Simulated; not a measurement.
`[F][Zn][CH2]Cl` → `[F][Zn][Cl]` + `[CH2]` (triplet) at 600 K and 1 bar (formal loss of a carbene).

Gas-phase electronic energies from the program, PBE0-D4/def2-TZVP geometries. CBS: MP2 limit from def2 TZ/QZ plus the TZ coupled-cluster correction, frozen cores. This one scheme is used for every species. Triplets are unrestricted, without spin–orbit coupling. Scalar relativity is left out up to krypton. Each species was taken in one conformer, which may not be the lowest.

```tsv
species	CCSD(T)/CBS energy (Eh)	H − E (kJ/mol)	S (J/(mol·K))
`[F][Zn][CH2]Cl`	-2377.23406	121.2	384.9
`[F][Zn][Cl]`	-2338.03728	39.0	311.0
`[CH2]` (triplet)	-39.09499	66.5	220.8
```

H − E and S are ideal-gas, rigid-rotor, harmonic terms from PBE0-D4/def2-TZVP, for one conformer and one mirror image of each species, with the whole ground term of open shells counted as degenerate. 1 Eh = 2625.50 kJ/mol, R = 8.31446 J/(mol·K).

Question: By hand: ΔE, ΔH, ΔS and ΔG.

Answer: ΔE = (-2338.03728) + (-39.09499) − (-2377.23406) = 0.10179 Eh = 267.2 kJ/mol. Δ(H − E) = 39.0 + 66.5 − 121.2 = -15.7, so ΔH = 251.5 kJ/mol. ΔS = 311.0 + 220.8 − 384.9 = 146.9 J/(mol·K). ΔG = 251.5 − 600 × (146.9)/1000 = 163.4 kJ/mol.

Question: By hand: the equilibrium constant, and the temperature at which ΔG would vanish if ΔH and ΔS stayed fixed.

Answer: log₁₀ K = −ΔG/(RT ln 10) = -14.2. ΔG = 0 at ΔH/ΔS = 1712 K.

The number of gas molecules changes by +1, which sets the sign of ΔS. A doubt of 5 kJ/mol in ΔE shifts log₁₀ K by 0.4 here. Other conformers and mirror images would add mixing entropy, several J/(mol·K) or more a flexible species. A triplet takes part, so the spin changes. These are equilibria of isolated gas molecules and say nothing of rates. Largest T1 diagnostic: 0.016 (customary marks: 0.02 for closed shells, 0.045 for open ones).

Wall-clock times of runs on species here (3 to 6 atoms): PBE0-D4/def2-TZVP relaxation (3 runs), 2.4 to 14 s each; PBE0-D4/def2-TZVP vibrational analysis (3 runs), 1.9 to 62 s each. They ran on 2 to 4 threads of AMD EPYC 7R13 or Arm Neoverse V1. The hosts were shared, and the program was a development build.
